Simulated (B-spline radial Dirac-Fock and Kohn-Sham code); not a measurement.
# EELS cross sections of the Th M3 edge

System: the free thorium atom, configuration [Rn] 6d2 7s2. These are calculated numbers from a radial atomic solver; the model is the first Born approximation with generalised oscillator strengths from a Dirac-Hartree-Slater potential (longitudinal and transverse terms; continuum final states only, so no white lines or fine structure). The edge is taken at 4046.0 eV (tabulated value).

Partial cross sections σ(β, Δ) in barn, integrated over a window Δ above the edge and up to the collection semi-angle β, for parallel illumination:

```tsv
E₀ (kV)	β (mrad)	Δ = 25 eV	Δ = 50 eV	Δ = 100 eV	Δ = 200 eV	Δ = 300 eV
60	5	0.100	0.200	0.392	0.744	1.06
60	50	5.83	11.7	23.1	44.4	63.6
80	5	0.137	0.274	0.536	1.02	1.45
80	50	6.39	12.9	25.4	48.8	70.2
100	10	?	?	?	?	?
100	100	11.3	23.1	46.0	89.0	129
120	5	0.214	0.426	0.834	1.59	2.26
120	50	6.83	13.8	27.3	52.5	75.7
120	100	10.9	22.4	44.6	86.4	125
200	5	0.383	0.762	1.49	2.84	4.05
200	10	1.31	2.60	5.11	9.75	14.0
300	5	0.644	1.28	2.50	4.76	6.80
300	10	1.91	3.80	7.45	14.3	20.5
300	100	9.03	18.6	37.3	72.6	106
```

Problem. Give the row for 100 kV and 10 mrad.

Solution. 0.662 b for 25 eV, 1.32 b for 50 eV, 2.58 b for 100 eV, 4.91 b for 200 eV, 7.01 b for 300 eV.
